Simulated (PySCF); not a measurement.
## Orbital energies, ionisation energy and electron affinity

Compound: C6H5Cl3Si.
Cartesian coordinates in Å at the PBE0-D3(BJ)/def2-SVP level; atoms count from 1:
```
atom  x, y, z in Å
Cl1    4.5711   -1.4001    0.6380
Si2    3.8523    0.4544    0.1335
Cl3    4.5553    0.9095   -1.7396
Cl4    4.6034    1.8086    1.4784
C5     2.0036    0.4904    0.1519
C6     1.3080    0.9851    1.2636
C7    -0.0847    0.9743    1.2831
C8    -0.7932    0.4716    0.1928
C9    -0.1104   -0.0183   -0.9205
C10    1.2815   -0.0072   -0.9434
H11    1.8597    1.3888    2.1163
H12   -0.6187    1.3643    2.1525
H13   -1.8857    0.4655    0.2083
H14   -0.6655   -0.4059   -1.7778
H15    1.8101   -0.3798   -1.8250
```

Level: CAM-B3LYP/def2-SVPD (PySCF). Frontier orbitals with their largest atomic shares (Löwdin; up to four atoms above 4 %):

| orbital | ε (eV) | main atoms |
| --- | --- | --- |
| HOMO−3 | -10.65 | Cl1 22 %, C5 19 %, Cl3 13 %, Si2 12 % |
| HOMO−2 | -10.56 | Cl1 38 %, Cl3 32 %, Cl4 30 % |
| HOMO−1 | -9.13 | C5 24 %, C8 23 %, C9 13 %, C6 12 % |
| HOMO | -9.07 | ? |
| LUMO | -0.31 | C5 19 %, C8 18 %, C10 12 %, C6 11 % |
| LUMO+1 | 0.26 | C9 19 %, C6 18 %, C7 17 %, C10 17 % |
| LUMO+2 | 0.56 | Si2 23 %, Cl4 21 %, Cl3 20 %, Cl1 18 % |

Q: What vertical ionisation energy does ΔSCF give, and how far is −ε(HOMO) from it?

A: ΔSCF: 9.68 eV (934 kJ/mol; threshold wavelength 128 nm); ⟨S²⟩ of the doublet left behind is 0.769, against 0.75 for a pure doublet. −ε(HOMO) is 9.07 eV, 0.61 eV below it. For the exact functional −ε(HOMO) would equal the first vertical ionisation energy; CAM-B3LYP (range-separated hybrid) falls short of its own ΔSCF value by 6 %.

Q: On which atoms does the HOMO lie?

A: C10 (aromatic CH carbon) 23 %, C7 (aromatic CH carbon) 22 %, C6 (aromatic CH carbon) 18 %, C9 (aromatic CH carbon) 17 %, so no atom holds as much as 40 %. The HOMO−1 lies 0.06 eV lower.

Q: And the vertical electron affinity, the fundamental gap, Mulliken's electronegativity and the hardness (with the factor ½)?

A: EA = -0.22 eV by ΔSCF (−ε(LUMO) = 0.31 eV); a negative value means that the added electron isn't bound at this geometry and level, and the number then depends on the basis. IE − EA = 9.90 eV against an orbital gap of 8.76 eV; (IE + EA)/2 = 4.73 eV; (IE − EA)/2 = 4.95 eV.

Q: How many of the 10 lowest singlet excitations (vertical TDDFT, same level) lie below the ionisation energy?

A: All 10; they run from 5.31 to 7.68 eV.

Q: Shift the occupied levels rigidly so that −ε(HOMO) equals the ΔSCF value. What binding energies result?

A: The shift is +0.61 eV: HOMO 9.68, HOMO−1 9.74, HOMO−2 11.17, HOMO−3 11.26 eV. A rigid shift is only a rough guide to the deeper ionisations.

Q: What kinetic energy would electrons from this vertical process carry with 118.2 nm light (10.49 eV)?

A: 10.49 − 9.68 = 0.81 eV.

Q: What total energies stand behind the ΔSCF value?

A: E(N) = -1901.15612 Eh and E(N − 1) = -1900.80055 Eh at the same geometry, 0.35557 Eh apart. With one more electron, E(N + 1) = -1901.14818 Eh.

Geometry: PBE0-D3(BJ)/def2-SVP; no solvent, vibrations or thermal averaging.

The TDDFT CAM-B3LYP/def2-SVPD run behind this (15 atoms in its input) took 8.7 min of wall time on one thread (processor not recorded).
